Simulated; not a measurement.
Computed with an electronic-structure code on PBE0-D4/def2-TZVP structures; ΔE is electronic, products minus reactants. CCSD(T)/CBS adds triple-zeta CCSD(T) − MP2 to the extrapolated MP2 energy (def2 sets, frozen cores). Functionals use def2-TZVPP. B3LYP here is the variant with VWN-RPA as its local correlation; programs differ in this. One conformer a species, not always the lowest.

Consider the formal exchange of groups at a B–C bond: `C=CB(S)Cl` + `FCOC(F)(F)F` → `FB(S)Cl` + `C=CCOC(F)(F)F`.

`C=CB(S)Cl`:

```xyz
9

C     0.921    1.118    0.925
C     0.276    0.708   -0.169
B    -0.435   -0.655   -0.279
S    -1.248   -1.059   -1.824
Cl   -0.454   -1.792    1.067
H     0.975    0.495    1.812
H     1.415    2.084    0.975
H     0.254    1.373   -1.030
H    -1.704   -2.273   -1.477
```

`FCOC(F)(F)F`:

Z-matrix (Å, degrees):
```
C
O 1 1.398
F 1 1.359 2 110.2
H 1 1.093 2 111.3 3 -120.5
H 1 1.089 2 105.9 3 117.4
C 2 1.351 1 116.9 3 87.9
F 6 1.339 2 111.7 1 62.9
F 6 1.319 2 107.8 1 -177.9
F 6 1.331 2 112.8 1 -57.6
```

`FB(S)Cl`:

```xyz
5

F     0.534   -0.243    1.341
B    -0.280   -0.224    0.303
S     0.193    0.522   -1.258
Cl   -1.863   -0.950    0.460
H     1.416    0.896   -0.845
```

`C=CCOC(F)(F)F`:

Cartesian coordinates in Å:
```
C -0.310 -0.628 1.970
C -0.537 0.314 1.068
C -0.941 0.018 -0.335
O -0.174 0.735 -1.317
C 1.085 0.339 -1.525
F 1.186 -0.981 -1.737
F 1.541 0.968 -2.599
F 1.904 0.625 -0.504
H -0.366 -1.681 1.713
H -0.064 -0.384 2.996
H -0.465 1.365 1.334
H -0.899 -1.053 -0.542
H -1.960 0.364 -0.521
```

```tsv
level	ΔE (kJ/mol)	difference from CCSD(T)/CBS
r2SCAN-D4	-136.5	3.1
PBE0-D4	-133.5	6.1
B3LYP-D4	-136.2	3.4
ωB97X-V	-137.0	2.6
PBE	-131.7	7.9
r2SCAN	-136.4	3.2
HF/def2-TZVPP	-138.6	1.0
MP2/def2-TZVPP	-140.7	-1.1
SCS-MP2/def2-TZVPP	-139.4	0.2
HF/CBS(def2)	-139.6	0.0
CCSD(T)/CBS	-139.6	0
```

Largest T1 diagnostic among the species: 0.013.

CCSD(T)/CBS has its own doubt, a few kJ/mol and more with outer-core shells, so smaller differences from it don't rank the levels.

Wall times of runs on species here (5 to 13 atoms): PBE0-D4/def2-TZVPP single point (4 runs), 1.7 to 3.7 s each on 2 to 4 threads, plus one NVIDIA H100 GPU for one of the runs; PBE0-D4/def2-TZVP vibrational analysis (2 runs), 40 s to 2.3 min each on 2 to 4 threads. They ran on AMD EPYC 7R13 or Arm Neoverse V1 (where recorded). Some hosts and some GPUs were shared, so the times are rough. The program was a development build.
